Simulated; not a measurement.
Spin polarisation of the 7p5 shell in neutral tennessine. Start: [Rn] 5f14 6d10 7s2 7p(up 2.5, down 2.5); electrons of 7p are moved from spin down to spin up, other shells keep equal spins. Calculated with a radial shooting solver on a logarithmic mesh with Libxc functionals: non-relativistic Kohn-Sham, SCAN, spin-polarised, spherical densities, point nucleus; meta-GGA in the generalised Kohn-Sham scheme.

moment (Bohr magnetons) = 0: E - E(0) (eV) 0.000; e(7p up) (eV) -6.614; e(7p down) (eV) -6.614; 7s down minus up (eV) 0.000
moment (Bohr magnetons) = 0.25: E - E(0) (eV) -0.012; e(7p up) (eV) -6.703; e(7p down) (eV) -6.522; 7s down minus up (eV) 0.207
moment (Bohr magnetons) = 0.5: E - E(0) (eV) -0.045; e(7p up) (eV) -6.783; e(7p down) (eV) -6.432; 7s down minus up (eV) 0.389
moment (Bohr magnetons) = 0.75: E - E(0) (eV) -0.087; e(7p up) (eV) -6.857; e(7p down) (eV) -6.342; 7s down minus up (eV) 0.559
moment (Bohr magnetons) = 1: E - E(0) (eV) -0.162; e(7p up) (eV) -6.928; e(7p down) (eV) -6.248; 7s down minus up (eV) 0.734

At moment 1 the spin-polarisation energy is -0.162 eV and the 7p exchange splitting 0.681 eV, that is 0.681 eV per Bohr magneton; E = -I m^2/4 would give I = 0.650 eV.

Time and hardware: 5 timed runs behind this needed 0.43 to 0.71 s of wall time each (median 0.67 s), on one thread (processor not recorded).
